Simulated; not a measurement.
`CC(C)(C)[O][Ge][F]` + HCl → `CC(C)(C)[O][Ge][Cl]` + H–F at 400 K and 1 bar (ligand exchange at a Ge–F bond).

Isolated molecules relaxed with PBE0-D4/def2-TZVP; ΔE leaves out vibrations. CBS: MP2 limit from def2 TZ/QZ plus the TZ coupled-cluster correction, frozen cores. This one scheme is used for every species. For Ge outer-core shells are correlated without core-valence functions, which leaves a few kJ/mol of doubt a bond. Scalar relativity is left out up to krypton. Each species was taken in one conformer, which may not be the lowest.

```
              species  CCSD(T)/CBS energy (Eh)  H − E (kJ/mol)  S (J/(mol·K))
 `CC(C)(C)[O][Ge][F]`              -2408.78467           378.8          442.2
                  HCl               -460.38127            29.6          195.4
`CC(C)(C)[O][Ge][Cl]`              -2768.77263           377.7          454.9
                  H–F               -100.39570            36.5          182.2
```

H − E and S are ideal-gas, rigid-rotor, harmonic terms from PBE0-D4/def2-TZVP, for one conformer and one mirror image of each species. 1 Eh = 2625.50 kJ/mol, R = 8.31446 J/(mol·K).

**Question.** By hand: ΔE, ΔH, ΔS and ΔG.

**Answer.** ΔE = (-2768.77263) + (-100.39570) − (-2408.78467) − (-460.38127) = -0.00239 Eh = -6.3 kJ/mol. Δ(H − E) = 377.7 + 36.5 − 378.8 − 29.6 = 5.8, so ΔH = -0.5 kJ/mol. ΔS = 454.9 + 182.2 − 442.2 − 195.4 = -0.5 J/(mol·K). ΔG = -0.5 − 400 × (-0.5)/1000 = -0.3 kJ/mol.

**Question.** By hand: the equilibrium constant, and the temperature at which ΔG would vanish if ΔH and ΔS stayed fixed.

**Answer.** log₁₀ K = −ΔG/(RT ln 10) = 0.0. ΔG = 0 at ΔH/ΔS = 1000 K, though so small a ΔH makes that figure unsure.

TΔS isn't small against ΔH here. The sign of ΔG lies within the doubt. A doubt of 5 kJ/mol in ΔE shifts log₁₀ K by 0.7 here. Other conformers and mirror images would add mixing entropy, several J/(mol·K) or more a flexible species. These are equilibria of isolated gas molecules and say nothing of rates. Largest T1 diagnostic: 0.014 (customary marks: 0.02 for closed shells, 0.045 for open ones).

Wall-clock times of runs on species here (2 to 16 atoms): PBE0-D4/def2-TZVP relaxation (4 runs), 0.65 to 36 s each on 2 to 4 threads, plus one NVIDIA H100 GPU for 2 of the runs; PBE0-D4/def2-TZVP vibrational analysis (4 runs), 1.2 s to 2.3 min each on 2 to 4 threads, plus one NVIDIA H100 GPU for 2 of the runs. The processor was AMD EPYC 7R13 (where recorded). Some hosts and some GPUs were shared, and the program was a development build.
